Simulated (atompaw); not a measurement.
**Building the PAW (atompaw) potential for Be (Z = 4) (LDA (PW92), non-relativistic).**

Input for atompaw 4.2.0.5:

```
Be 4
LDA-PW loggrid 1500 logderivrange -10 5 376
2 2 0 0 0 0
2 1 0
0 0 0
v
v
v
2
3.00 2.55 3.00 2.15
n
y
1.2
n
y
0.25
n
bloechl besselshape
3 -0.5 troulliermartins
PWSCFOUT
UPFDX 0.0125d0 UPFXMIN -7.d0 UPFZMESH 4.d0
END
```

Command:

```bash
atompaw < Be.input > Be.log
```

The program printed (summary file):

```
Completed calculations for Be (AE)

 Exchange-correlation type: LDA, Perdew-Wang correlation

 Radial integration grid is logarithmic
 r0 =   1.7861479E-03 h =   7.1445917E-03   n =      1500 rmax =   8.0000000E+01

 Non-relativistic calculation

 AEatom converged in  20 iterations
   nz     =   4.00
   delta  =       4.755210121568E-17

 All Electron Orbital energies:
  n  l      occupancy      energy
  1  0      2.0000000E+00 -7.7121771E+00
  2  0      2.0000000E+00 -4.1154153E-01
  2  1      0.0000000E+00 -1.5442822E-01

 Total energy
   Total                    :      -28.89294555394708

 ---
 Completed calculations for Be (SC)

 Exchange-correlation type: LDA, Perdew-Wang correlation

 Radial integration grid is logarithmic
 r0 =   1.7861479E-03 h =   7.1445917E-03   n =      1500 rmax =   8.0000000E+01

 Non-relativistic calculation

 SCatom converged in   1 iterations
   nz     =   4.00
   delta  =       2.141226723146E-18

 Valence Electron Orbital energies:
  n  l      occupancy      energy
   1  0      2.0000000E+00 -7.7121771E+00
   2  0      2.0000000E+00 -4.1154153E-01
   2  1      0.0000000E+00 -1.5442822E-01

 Total energy
   Total                    :      -28.89294555394190
   Valence                  :      -28.89294555394192

 PAW parameters:
       lmax =            2
         rc =    3.0104459872666647
        irc =         1041
   rc_shape =    2.5539895263382242
    rc_vloc =    3.0104459872666647
    rc_core =    2.1512641239814667
   Vloc: Norm-conserving Troullier-Martins with l= 3;e=  -5.0000E-01
   Projector type: Bloechl + Gram-Schmidt ortho.
   Bessel compensation charge shape zeroed at   2.5540E+00

 Number of basis functions     5
 No.   n  nodes  l      Energy         Cp coeff         Occ
  1    1    0    0   -0.7712177E+01  0.1142378E+02  0.2000000E+01
  2    2    1    0   -0.4115415E+00  0.6444258E+01  0.2000000E+01
  3    2    0    1   -0.1544282E+00  0.9923162E+00  0.0000000E+00
  4  999    1    1    0.1200000E+01  0.1992114E+01  0.0000000E+00
  5  999    0    2    0.2500000E+00  0.1493207E+00  0.0000000E+00

 Eigenvalues of overlap operator (in the basis of projectors):
    1        4.47338935E-01
    2        4.29365227E+00
    3        5.22947430E+00
    4        6.53196383E+00
    5        8.88967760E+02

 Orbital leakage outside PAW augmentation regions
   orb  is_core?  %out_of_sphere
   1 0    F           0.00
   2 0    F          31.22
   2 1    F          46.74

 Summary of PAW energies
   Total valence energy     :    -28.89294559798027
   Smooth energy            :      2.84416295326108
   One center               :    -31.73710855124135
   Smooth kinetic           :      2.77973350981238
   Vloc energy              :      0.11205324132256
   Smooth exch-corr         :     -0.70994585536354
   One-center xc            :     -4.31811375530539
```

The run took about 0.56 s on one core of a shared server CPU.
